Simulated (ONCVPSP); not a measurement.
**copper (Cu): ONCV pseudisation with PBEsol, scalar-relativistic reference atom.**

ONCVPSP 4.0.1 was run on this input:

```
# ATOM AND REFERENCE CONFIGURATION
# atsym  z   nc   nv     iexc    psfile
  Cu 29.00    3    3  -116133      upf
#
#   n    l    f
    1    0    2.00
    2    0    2.00
    2    1    6.00
    3    0    2.00
    3    1    6.00
    3    2    9.00
#
# PSEUDOPOTENTIAL AND OPTIMIZATION
# lmax
    2
#
#   l,   rc,      ep,       ncon, nbas, qcut
    0    0.90    0.00    5   10   16.90
    1    1.15    0.00    4    8   10.60
    2    1.00    0.00    4    8   17.90
#
# LOCAL POTENTIAL
# lloc, lpopt,  rc(5),   dvloc0
    4    2    0.80    1.00
#
# VANDERBILT-KLEINMAN-BYLANDER PROJECTORs
# l, nproj, debl
    0    2    3.90
    1    2    1.90
    2    2    2.00
#
# MODEL CORE CHARGE
# icmod, fcfact, rcfact
    3    3.75    1.00
#
# LOG DERIVATIVE ANALYSIS
# epsh1, epsh2, depsh
   -7.00    5.00    0.04
#
# OUTPUT GRID
# rlmax, drl
    6.00    0.01
#
# TEST CONFIGURATIONS
# ncnf
    4
# nvcnf
#   n    l    f
    4
    3    0    2.00
    3    1    6.00
    3    2   10.00
    4    0    1.00
#
    3
    3    0    2.00
    3    1    6.00
    3    2   10.00
#
    3
    3    0    2.00
    3    1    6.00
    3    2    8.00
#
    4
    3    0    2.00
    3    1    6.00
    3    2    9.00
    4    0    2.00
#
```

Command:

```bash
oncvpsp.x < Cu.dat > Cu.out
```

Resulting log (shortened: citation, most of the input echo, consistency checks and plot data are left out):

```
ONCVPSP  (Optimized Norm-Conservinng Vanderbilt PSeudopotential)
scalar-relativistic version 4.0.1

#   n    l    f        energy (Ha)
    1    0    2.00    -3.2591459E+02
    2    0    2.00    -3.9950901E+01
    2    1    6.00    -3.4620841E+01
    3    0    2.00    -5.1428274E+00
    3    1    6.00    -3.5806727E+00
    3    2    9.00    -1.0879733E+00

Reference configufation results
  iterations    23
  all-electron total energy (Ha)   -1.65240935D+03

Begin loop to  construct optimized pseudo wave functions
and semi-local pseudopoentials for all angular momenta

WARNING wellstate: negative energy specified for n= 4 l=  0
WARNING scattering state with energy  0.25000000
WARNING will be used for the first projector

   Wellstate for l =  0  n =  5
     eigenvalue =   0.2500
     asymptotic potential =   0.7500
     half-point radius =  3.0798

Calculating optimized projector #   1

 for l=   0

    Fraction of norm inside rc  0.785939
    Optimizing pswf for qcut=  16.88 a_B^-1,  ecut= 142.54 Ha
    Residual kinetic energy error=  1.82D-07 Ha
 ERROR pspot:  first pseudo wave function has node,          program will stop
 ERROR pspot: try changing psp parameters for this l
```

The run stopped because the optimised pseudo-wave of the first projector has a node, so the radial equation cannot be inverted for a potential.

The run took about 0.33 s on one core of a shared server CPU.
